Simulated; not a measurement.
Task: These are the eigenvalues of the occupied orbitals of an atom or ion with whole-number occupations (hartree). Calculated with a radial shooting solver on a logarithmic mesh with Libxc functionals: scalar-relativistic Kohn-Sham, BLYP, spin-polarised, spherical densities, point nucleus.

| orbital | eigenvalue |
|---|---|
| 1s down | -6120.877 |
| 1s up | -6120.877 |
| 2s up | -1213.628 |
| 2s down | -1213.624 |
| 2p up | -941.1712 |
| 2p down | -941.1683 |
| 3s up | -320.0611 |
| 3s down | -320.0602 |
| 3p up | -246.8456 |
| 3p down | -246.8447 |
| 3d up | -198.0421 |
| 3d down | -198.0401 |
| 4s up | -88.55178 |
| 4s down | -88.54926 |
| 4p up | -64.85379 |
| 4p down | -64.85154 |
| 4d up | -46.25808 |
| 4d down | -46.25538 |
| 4f up | -28.20036 |
| 4f down | -28.19783 |
| 5s up | -21.75955 |
| 5s down | -21.75329 |
| 5p up | -14.02759 |
| 5p down | -14.02225 |
| 5d up | -7.45790 |
| 5d down | -7.45274 |
| 6s up | -3.72755 |
| 6s down | -3.69767 |
| 6p up | -1.86768 |
| 6p down | -1.80911 |
| 5f up | -1.45448 |
| 5f down | -1.43902 |
| 6d up | -0.49886 |
| 6f up | -0.01834 |

Which element is it, and in what charge state? The configuration may be excited. Open shells, if any, are filled with parallel spins first.

Result: Z = 106, seaborgium, charge 0: Sg in [Rn] 5f14 6d4 6f2. The list shows which subshells hold electrons but not how many an open one holds; the 1s level, -6120.9 hartree, gives Z - s = 110.6 by -(Z - s)^2/2, which with screening and relativity narrows Z to a few neighbours, and the depths of the outer levels then fix element, charge and occupations together.

The calculation behind this needed 0.58 s of wall time on one thread (processor not recorded).
